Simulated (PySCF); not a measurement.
# Spinor energies of Np⁷¹⁺ (neptunium, charge +71)

Start: [Ar] 3d4; 3d3/2 filled at m_j = -3/2, -1/2, +1/2, +3/2. Calculated with PySCF 2.14 in an uncontracted even-tempered set (15 s from 26 bohr⁻², ratio 2.8; 13 p from 34 bohr⁻², ratio 2.8; 8 d from 34 bohr⁻², ratio 2.8; 3 f from 110 bohr⁻², ratio 3): generalised Hartree-Fock with the X2C-1e Hamiltonian and a Gaussian nucleus; one run each with spin-orbit coupling (SO) switched off, then screened by Boettger's factors.

| spinor shell | electrons | ε, spin-free (eV) | ε, screened SO (eV) | weight of nominal j (screened SO) | rms radius, screened SO (bohr) |
| --- | --- | --- | --- | --- | --- |
| 1s1/2 | 2 | -125037.4 | -124939.7 | 1.000 | 0.0150 |
| 2s1/2 | 2 | -28051.6 | -28013.6 | 1.000 | 0.0605 |
| 2p1/2 | 2 | -24227.8 | -27250.7 | 1.000 | 0.0506 |
| 2p3/2 | 4 | -24227.8 | -23137.9 | 1.000 | 0.0600 |
| 3s1/2 | 2 | -10684.7 | -10672.3 | 1.000 | 0.150 |
| 3p1/2 | 2 | -9578.7 | -10377.3 | 1.000 | 0.142 |
| 3p3/2 | 4 | -9578.7 | -9280.5 | 1.000 | 0.159 |
| 3d3/2 | 4 | -8788.7 | -8897.8 | 1.000 | 0.135 |

```csv
quantity,spin-free,screened SO
E (hartree),-23147.66252,-23252.73529
M_J,0,0
⟨J²⟩,4.000,0.000
⟨L²⟩,6.000,2.569
⟨S²⟩,6.000,2.569
```

Breit and QED terms are absent; they matter most for the inner s and p1/2 levels.

Densities and radii are taken from the X2C orbitals without a picture-change correction, which distorts them close to the nucleus.

Without spin-orbit coupling the j labels of p, d and f shells carry no meaning; the spin-free column gives the mean over the occupied spinors of each nl shell, and its ⟨J²⟩ belongs to a mixture of degenerate components.

Cost: of two timed runs behind this, the shorter took 5.4 s of wall time and the longer 12 s, on one thread of Arm Neoverse V1. The hosts were shared with other jobs. Work shared with other runs, such as the integrals, isn't counted.
